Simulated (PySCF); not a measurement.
Does the drawn structure hold up?

C4H9GeO2. Drawn bonds (atoms numbered from 1): C1–C2, C2–O3, O3–Ge4, C2–C5, C5–C6, C5=O7, C1–H8, C1–H9, C2–H10, Ge4–H11, Ge4–H12, Ge4–H13, C6–H14, C6–H15, C6–H16. Doublet state.

Geometry after optimisation with GFN2-xTB (Å):

```
atom  x, y, z in Å
C1     0.477   -1.324    0.366
C2    -0.095   -0.800   -0.888
O3    -1.344   -0.450   -1.022
Ge4   -2.359    0.559    0.154
C5     0.720    0.174    0.391
C6     2.073    0.679   -0.037
O7    -0.125    0.944    0.912
H8     1.354   -1.949    0.273
H9    -0.250   -1.665    1.094
H10    0.492   -0.823   -1.801
H11   -2.464   -0.049    1.518
H12   -2.094    2.026    0.028
H13   -3.621    0.237   -0.620
H14    2.674    0.869    0.853
H15    2.593   -0.041   -0.663
H16    1.963    1.621   -0.570
```

Here a drawn bond counts as lost beyond 1.3 times the sum of covalent radii plus 0.1 Å; another pair counts as a new contact within 1.08 times that sum, or 1.2 times among H, C, N, O, F, S and Cl. Covalent radii used (Å): C 0.73, Ge 1.2, H 0.31, O 0.66.

(1) Which drawn bonds no longer describe this geometry, and which new contacts appear?

(2) How long is each drawn bond in this geometry?

Results:

(1) No drawn bond is lost. New contacts: C1–C5 (1.52 Å; radii sum 1.46 Å). The tight-binding optimisation can itself be at fault, so a check at a higher level is due before the drawing is dismissed.

(2) 
| drawn bond | length (Å) | over radii sum |
| --- | --- | --- |
| C1–C2 | 1.475 | 1.01 |
| C2–O3 | 1.305 | 0.94 |
| O3–Ge4 | 1.852 | 1.00 |
| C2–C5 | 1.802 | 1.23 |
| C5–C6 | 1.506 | 1.03 |
| C5–O7 | 1.256 | 0.90 |
| C1–H8 | 1.081 | 1.04 |
| C1–H9 | 1.083 | 1.04 |
| C2–H10 | 1.086 | 1.04 |
| Ge4–H11 | 1.497 | 0.99 |
| Ge4–H12 | 1.496 | 0.99 |
| Ge4–H13 | 1.516 | 1.00 |
| C6–H14 | 1.091 | 1.05 |
| C6–H15 | 1.086 | 1.04 |
| C6–H16 | 1.089 | 1.05 |

The numbers are calculated, not measured.

The run behind this (16 atoms in its input) took 3.6 min of wall time on one thread of Arm Neoverse V1, with a peak memory of 1.4 GiB. The host was shared with other jobs.
